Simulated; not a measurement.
Reactions of `BC([SiH3])C#C`.

Computed with an electronic-structure code on PBE0-D4/def2-TZVP structures; ΔE is electronic, products minus reactants. CBS: MP2 limit from def2 TZ/QZ plus the TZ coupled-cluster correction, frozen cores. This one scheme is used for every species. DFT in def2-TZVPP. B3LYP here is the variant with VWN-RPA as its local correlation; programs differ in this. Each species was taken in one conformer, which may not be the lowest.

```tsv
reaction	CCSD(T)/CBS(def2) (eV)
`BC([SiH3])C#C` + H₂ → `C#CC[SiH3]` + BH₃	0.08
`BC([SiH3])C#C` + H₂S → `C#CS` + `BC[SiH3]`	?
`BC([SiH3])C#C` → `BCC#C` + `[SiH2]`	2.61
`BC([SiH3])C#C` + `N[SiH2]F` → `BN[SiH2]F` + `C#CC[SiH3]`	-1.15
```

Fill in the missing values. (An estimate is asked.)

The calculation gave: `BC([SiH3])C#C` + H₂S → `C#CS` + `BC[SiH3]`: +0.23 eV.

Largest T1 diagnostic: 0.014, for `[SiH2]`.

Wall times of runs on species here: PBE0-D4/def2-TZVP vibrational analysis (10 runs), 0.15 s to 1.9 min each. They ran on 2 threads of various AMD EPYC, Arm Neoverse and Intel Xeon processors (where recorded). Some shared hosts; development build.
